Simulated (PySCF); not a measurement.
These are r2SCAN-D4/def2-TZVP (PySCF 2.14.0) values and carry that method's errors. All species are isolated molecules in the gas phase. One relaxed conformer stands for a flexible species; it need not be the lowest. 

Reference species (SMILES): `C[C@@H](O)[SiH3]` (Si–C–O–H torsion 178°) (neutral, multiplicity 1).

```
Property                  Value
----------------------  -------
S1 oscillator strength    0.008
HOMO–LUMO gap           7.02 eV
```

Changed species: `C[SiH](C)O` (C–Si–O–H torsion 68°).

Task: Give the shifts of the S1 oscillator strength and HOMO–LUMO gap.

Result: the S1 oscillator strength stays essentially unchanged; the HOMO–LUMO gap rises by 0.60 eV, to 7.62 eV.
